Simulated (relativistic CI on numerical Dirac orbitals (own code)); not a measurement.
## Forbidden lines of Mc89+

Calculated at this level of theory: Dirac-Coulomb-Breit CI, KLI orbitals optimised for each configuration, a model potential for QED, unscaled Slater integrals (own radial code, finite nucleus).

CI space (outside the closed core [Ne]): 3s²3p⁶3d⁸, 3s²3p⁵3d⁹, 3s²3p⁴3d¹⁰, 3s3p⁶3d⁹, 3p⁶3d¹⁰, 3s²3p⁶3d⁷4s, 3s3p⁵3d¹⁰, 3s²3p⁶3d⁷4p, 3s²3p⁶3d⁷4d, 3s²3p⁴3d⁹4s, 3s²3p⁵3d⁸4s, 3s²3p⁶3d⁷4f, 3s²3p⁶3d⁶4s², 3s²3p⁴3d⁹4p, 3s²3p⁶3d⁶4s4p, 3s²3p⁵3d⁸4p. Levels of other configurations are missing.

```csv
λ vac (nm),Lower,Upper,Type,A (s⁻¹),log gf
0.25746,3s²3p⁶3d⁸ ³F4 [1],3s²3p⁶3d⁷4s ¹H5 [42],E2,2.87e+10,-3.50
0.25759,3s²3p⁶3d⁸ ³F4 [1],3s²3p⁶3d⁷4s ⁵P3 [41],E2,4.97e+10,-3.46
0.25772,3s²3p⁶3d⁸ ³F4 [1],3s²3p⁶3d⁷4s ³H6 [38],E2,1.26e+11,-2.79
0.25812,3s²3p⁶3d⁸ ³F4 [1],3s²3p⁶3d⁷4s ³F4 [37],E2,5.83e+10,-3.28
0.25830,3s²3p⁶3d⁸ ¹D2 [2],3s²3p⁶3d⁷4s ³P1 [43],E2,1.09e+11,-3.49
0.25842,3s²3p⁶3d⁸ ³F4 [1],3s²3p⁶3d⁷4s ⁵F5 [36],E2,9.22e+10,-2.99
0.25858,3s²3p⁶3d⁸ ³F4 [1],3s²3p⁶3d⁷4s ³F3 [35],E2,4.60e+10,-3.49
0.25862,3s²3p⁶3d⁸ ¹D2 [2],3s²3p⁶3d⁷4s ⁵P2 [39],E2,6.62e+10,-3.48
0.25885,3s²3p⁶3d⁸ ³F4 [1],3s²3p⁶3d⁷4s ⁵F4 [34],E2,4.21e+10,-3.42
0.25979,3s²3p⁶3d⁸ ¹D2 [2],3s²3p⁶3d⁷4s ⁵F4 [34],E2,2.76e+10,-3.60
0.28888,3s²3p⁶3d⁸ ³F4 [1],3s²3p⁶3d⁷4s ¹D2 [25],E2,7.46e+10,-3.33
0.28918,3s²3p⁶3d⁸ ³F4 [1],3s²3p⁶3d⁷4s ³D3 [24],E2,1.07e+11,-3.03
0.28987,3s²3p⁶3d⁸ ³F3 [4],3s²3p⁶3d⁷4s ³P1 [43],E2,1.22e+11,-3.34
0.28998,3s²3p⁶3d⁸ ³F3 [4],3s²3p⁶3d⁷4s ¹H5 [42],E2,4.54e+10,-3.20
0.29005,3s²3p⁶3d⁸ ¹D2 [2],3s²3p⁶3d⁷4s ¹D2 [25],E2,1.02e+11,-3.19
0.29014,3s²3p⁶3d⁸ ³F4 [1],3s²3p⁶3d⁷4s ³P2 [22],E2,8.26e+10,-3.28
0.29027,3s²3p⁶3d⁸ ³F3 [4],3s²3p⁶3d⁷4s ⁵P2 [39],E2,8.35e+10,-3.28
0.29082,3s²3p⁶3d⁸ ³F3 [4],3s²3p⁶3d⁷4s ³F4 [37],E2,1.18e+11,-2.87
0.29112,3s²3p⁶3d⁸ ¹D2 [2],3s²3p⁶3d⁷4s ¹P1 [23],E2,2.38e+11,-3.04
0.29132,3s²3p⁶3d⁸ ¹D2 [2],3s²3p⁶3d⁷4s ³P2 [22],E2,5.92e+10,-3.42
0.29140,3s²3p⁶3d⁸ ³F3 [4],3s²3p⁶3d⁷4s ³F3 [35],E2,1.45e+11,-2.89
0.29155,3s²3p⁶3d⁸ ¹G4 [6],3s²3p⁶3d⁷4s ¹H5 [42],E2,1.95e+11,-2.56
0.29155,3s²3p⁶3d⁸ ³F4 [1],3s²3p⁶3d⁷4s ³F4 [21],E2,2.26e+11,-2.59
0.29188,3s²3p⁶3d⁸ ¹G4 [6],3s²3p⁶3d⁷4s ³H6 [38],E2,2.19e+10,-3.44
0.29203,3s²3p⁶3d⁸ ³P2 [5],3s²3p⁶3d⁷4s ³F4 [37],E2,6.51e+10,-3.13
0.29206,3s²3p⁶3d⁸ ³F4 [1],3s²3p⁶3d⁷4s ⁵F5 [20],E2,6.70e+10,-3.03
0.29240,3s²3p⁶3d⁸ ¹G4 [6],3s²3p⁶3d⁷4s ³F4 [37],E2,4.94e+10,-3.24
0.29274,3s²3p⁶3d⁸ ¹S0 [3],3s²3p⁶3d⁷4s ¹D2 [25],E2,9.14e+10,-3.23
0.29275,3s²3p⁶3d⁸ ¹D2 [2],3s²3p⁶3d⁷4s ³F4 [21],E2,8.30e+10,-3.02
0.29342,3s²3p⁶3d⁸ ³P1 [7],3s²3p⁶3d⁷4s ³F3 [35],E2,3.72e+10,-3.47
```

Terms are leading LS components. Brackets give the number of a level in order of energy, since labels repeat. The list gives strong lines, with weight on those to low levels, among the lowest 200 of 1511 levels, so that lines to higher ones, which can be the strongest, are missing. Levels whose partners in the same complex of configurations lie outside the list can be far off, and so can their lines. Rates are taken at the computed energies, electric ones in the length gauge.

At this charge energies of transitions that change n are usually good to better than 1 %, and those within a shell (Δn = 0) to a few per cent.

LS names give the leading component of a level, which can be under half, so a name can repeat, a term be missing and a line seem to break the LS rules.

The run behind this took 0.7 s of wall time on one thread (processor not recorded).
